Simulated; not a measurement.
Input file for the program: U-PBE/cc-pVTZ on BH5O (SMILES B.O), a point of a bond scan (R = 1.079 Å).

Input:
```yaml
crystal:
  periodic: [false, false, false]
  atoms:
    - {symbol: B, position_ang: [0.87513279, 0.07069672, 0.37828373]}
    - {symbol: H, position_ang: [1.21709693, -0.95300481, 0.38190422]}
    - {symbol: H, position_ang: [1.39181257, 0.79226646, -0.43629301]}
    - {symbol: H, position_ang: [0.66168382, 0.56389214, 1.45036929]}
    - {symbol: O, position_ang: [-0.73148871, -0.11392393, -0.23247977]}
    - {symbol: H, position_ang: [-0.68942515, -0.48883268, -1.12209752]}
    - {symbol: H, position_ang: [-1.14291849, 0.75733131, -0.30586579]}
basis:
  gaussian:
    orbitals: cc-pVTZ
hamiltonian:
  xc: {name: PBE}
magnetization: {spin_polarized: true, initial_magnetization: 0}
```

The log:

```
WARN dft: RAYON_NUM_THREADS=1 ignored (pool sized by the plan → 1); use --threads N
Functional definition: PBE
integrals: 0.03 GiB planned
679 factors; their error is unknown
mean field: 0.40 GiB planned
mean field evaluation 1: about -2795.4431 eV, gradient 3.7e1 eV
mean field evaluation 2: about -2787.2973 eV, gradient 6.0e1 eV
mean field evaluation 4: about -2801.3876 eV, gradient 2.6e0 eV
mean field evaluation 8: about -2801.4092 eV, gradient 2.5e-2 eV
mean field -2801.40916867 eV, -102.9498880851 hartree, gradient 8.6e-6 eV, S^2 0.000000; 0 other end points of the search recorded, 0 dependent functions left out
reference -2801.40920179 eV, -102.9498893024 hartree; 9, 9 occupied and 121, 121 virtual orbitals, 679 factors
Total energy: -2801.40920179 eV, -102.9498893024 hartree
```

The run converged.

Cost: very roughly 1.7 core-seconds.
